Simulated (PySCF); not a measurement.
How methods differ on the excitation energy of Rn²⁺

Rn²⁺ [Xe] 4f14 5d10 6s2 6p4 (3P) → Rn²⁺ [Xe] 4f14 5d10 6s1 6p5 (3P), as a difference of total energies. All numbers are calculated (PySCF 2.14, scalar relativity through the core potential, in aug-cc-pVQZ-PP with one added diffuse shell each of s, p, d, f, g type with ECP60MDF (8s8p6d4f3g, 117 functions)). Correlated levels: valence: 5s2 5p6 5d10 frozen. The calculations carry no spin-orbit coupling.

| method | excitation energy (eV) |
| --- | --- |
| UHF | 16.596 |
| LDA | 15.603 |
| PBE | 15.491 |
| PBE0 | 15.811 |
| r2SCAN | 15.695 |
| wB97X-V | 15.937 |
| revPBE | 15.480 |
| M06 | 15.717 |
| MP2 (valence) | 15.567 |
| SCS-MP2 (valence) | 15.413 |

**Question.** How much does correlation contribute at MP2 (valence)?

**Answer.** 15.567 − (16.596) = -1.029 eV, measured against UHF.

Spin-orbit coupling is strong in these open shells (close to jj coupling). The scalar numbers leave it out and a first-order estimate fails, so it can dominate the gap to the real levels.
